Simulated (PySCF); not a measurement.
Species: GeEt2H2, C₄H₁₂Ge.
Z-matrix (Å and degrees, PBE0-D3(BJ)/def2-SVP geometry), rows numbered from 1:
```
Ge
C   1  1.9626
C   2  1.5236  1  113.88
H   2  1.1031  1  107.52  3  -123.13
H   2  1.1029  1  107.40  3   122.97
H   3  1.1020  2  111.81  1  -179.89
H   3  1.1014  2  111.57  1   -59.66
H   3  1.1014  2  111.58  1    60.02
C   1  1.9624  2  111.36  3   175.22
C   9  1.5233  1  114.01  2   179.39
H   9  1.1030  1  107.44  2    56.23
H   9  1.1031  1  107.39  2   -57.54
H  10  1.1018  9  111.82  1   179.35
H  10  1.1018  9  111.62  1   -60.55
H  10  1.1017  9  111.63  1    59.26
H   1  1.5482  2  109.39  3    54.10
H   1  1.5478  2  109.52  3   -63.68
```

Level of theory: TDDFT CAM-B3LYP/def2-SVPD, vertical, gas phase, core orbitals frozen in the response (PySCF 2.14.0, density-fitted response routines). The CAM-B3LYP/def2-SVPD calculation is non-relativistic and has no spin–orbit coupling, an omission that weighs most on germanium.

Computed states:

```csv
state,E (eV),f
S1,7.43,0.0051
S2,7.68,0.0096
S3,8.08,0.0011
S4,8.10,0.0041
S5,8.32,0.107
S6,8.42,0.087
S7,8.59,0.0001
S8,8.71,0.273
S9,8.88,0.316
S10,8.94,0.050
S11,8.99,0.082
S12,9.06,0.015
S13,9.13,0.0024
S14,9.20,0.013
S15,9.26,0.0001
```

Each state is given a Gaussian of 0.3 eV full width at half maximum, with ε(max) = 2.175×10⁸ f / Δν̃ (Δν̃ the width in cm⁻¹). The width is an assumption, not a result. The curve ends short of the highest state used, and states not computed would add to its high-energy end.

Question: Give the broadened spectrum and its maxima.

Answer: 
```
λ (nm)  ε (L mol⁻¹ cm⁻¹)
 143.2             31016
 143.9             25184
 144.5             21087
 145.1             18231
 145.7             16708
 146.4             16310
 147.0             16626
 147.6             16984
 148.2             16937
 148.8             16228
 149.5             14523
 150.1             12489
 150.7             10201
 151.3              7930
 152.0              5580
 152.6              3955
 153.2              2717
 153.8              1827
 154.5              1141
 155.1               775
 155.7               554
 156.3               437
 157.0               397
 157.6               425
 158.2               494
 158.8               590
 159.5               713
 160.1               811
 160.7               887
 161.3               933
 161.9               946
 162.6               925
 163.2               885
 163.8               834
 164.4               780
 165.1               720
 165.7               670
 166.3               622
 166.9               572
 167.6               508
 168.2               448
 168.8               384
 169.4               319
 170.1               247
 170.7               191
 171.3               142
 171.9               103
 172.6                67
 173.2                45
 173.8                29
 174.4                18
 175.0                11
 175.7                 6
 176.3                 3
 176.9                 2
 177.5                 1
```

Maxima: 162 nm (7.66 eV), ε about 950, made up of S2 (90%); 148 nm (8.39 eV), ε about 17000, made up of S5 (50%) and S6 (44%) (hardly more than a shoulder) (ε in L mol⁻¹ cm⁻¹; maxima over ε = 5, shares over 10%). At its high-energy end, 8.66 eV, the curve is still rising (ε about 31000, from S8 and S9).

Question: Coming from long wavelengths, where does ε first pass 100 L mol⁻¹ cm⁻¹?

Answer: At about 172 nm (7.21 eV), 0.22 eV below S1.

Question: What would ε be at 8.39 eV, the highest of these maxima, with half the width (0.15 eV)?

Answer: About 25000 L mol⁻¹ cm⁻¹ against 17000, a factor of about 1.5; a lone state at its own centre would give exactly 2.

One conformer stands for the species.

Without π bonds the low states are Rydberg-like; a valence basis with one diffuse set may place them up to an eV too high.

The TDDFT CAM-B3LYP/def2-SVPD run behind this (17 atoms in its input) took 68 s of wall time on one thread of Arm Neoverse V2, with a peak memory of 1 GiB. The host was shared with other jobs, which can slow a run.
